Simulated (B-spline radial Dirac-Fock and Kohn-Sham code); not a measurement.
Form factor and incoherent scattering function of Lr³⁺

System: Lr³⁺ in the configuration [Rn] 5f13 7s1 (not the ground configuration).

Model: Dirac-Fock orbitals of the configuration average with a finite nucleus. Program: a B-spline atomic structure program. f₀ is the Fourier transform of the spherical electron density, S the Waller-Hartree incoherent function, and s = sin θ/λ.

```
s (Å⁻¹)       f₀       S
      0  100.000   0.000
    0.1   96.451   3.696
   0.12   95.050   4.935
   0.15   92.676   6.844
   0.18   90.070   8.738
   0.21   87.323  10.570
   0.26   82.613  13.442
   0.32   77.023  16.634
   0.39   70.908  20.155
   0.47   64.704  23.957
   0.57   58.188  28.314
   0.69   51.900  33.072
   0.84   45.737  38.458
   1.03   39.727  44.449
   1.25   34.314  50.470
   1.52   28.935  56.462
   1.85   23.556  61.855
   2.24   18.810  66.785
   2.73   15.159  72.041
   3.32   12.754  77.310
   4.03   10.633  82.003
   4.91    8.270  85.920
   5.97    6.268  89.153
```

f₀ starts at the number of electrons, 100, and has fallen to half at s ≈ 0.74 Å⁻¹. The sum of ⟨r²⟩ over the electrons is 52.16 bohr².

Values without a named source are computed, but for edge energies of neutral atoms, which are taken from tables.
